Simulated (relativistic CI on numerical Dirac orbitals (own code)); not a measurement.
Fr71+: q coefficients and field-shift factors

Method of calculation: Dirac-Coulomb-Breit CI, orbitals from a KLI potential per configuration, derivatives by finite differences, unscaled Slater integrals, QED left out (own radial code, finite nucleus).

CI space (outside the closed core [Ne]): 3s2 3p4, 3s2 3p3 3d, 3s 3p5, 3p6, 3s 3p4 3d, 3s 3p3 3d2. Double excitations out of closed p, d and f shells are left out; levels of such configurations are missing from the list, as are those of other unlisted configurations, and high levels can miss mixing partners.

With x = (α/α₀)² − 1 an excitation energy changes as ω = ω₀ + qx; K = 2q/ω₀ is the relative enhancement. Terms are leading LS components, so labels can repeat. The field-shift factor is F = δν/δ⟨r²⟩ for the transition from the lowest level.

Lowest level 3s2 3p4 3P_2.

| Level | ω₀ (cm⁻¹) | q (cm⁻¹) | K | F (GHz/fm²) |
| --- | --- | --- | --- | --- |
| 3s2 3p4 1S_0 | 216452 | 13680 | 0.126 | 6.22 |
| 3s2 3p3 3d 3D°_2 | 2334259 | 200700 | 0.172 | 62.9 |
| 3s2 3p3 3d 3P°_0 | 2424138 | 217500 | 0.179 | 61.4 |
| 3s2 3p3 3d 3D°_1 | 2426090 | 213900 | 0.176 | 39.2 |
| 3s2 3p3 3d 3F°_3 | 2426341 | 200400 | 0.165 | 71.1 |
| 3s2 3p3 3d 3F°_4 | 3740222 | 1.603e+06 | 0.857 | 146 |
| 3s2 3p3 3d 3D°_2 | 3826168 | 1.641e+06 | 0.858 | 70.4 |
| 3s2 3p3 3d 3D°_3 | 4008252 | 1.634e+06 | 0.815 | 125 |
| 3s2 3p3 3d 3D°_1 | 4124730 | 1.651e+06 | 0.801 | 120 |
| 3s2 3p4 3P_1 | 6217810 | 8.393e+06 | 2.7 | -2770 |
| 3s2 3p4 1D_2 | 6310145 | 8.38e+06 | 2.66 | -2780 |
| 3s 3p5 3P°_2 | 8171426 | 8.982e+06 | 2.2 | -24300 |
| 3s2 3p3 3d 5D°_1 | 8331660 | 8.758e+06 | 2.1 | -12600 |

At this charge energies of transitions that change n are usually good to better than 1 %, and those within a shell (Δn = 0) to a few per cent.
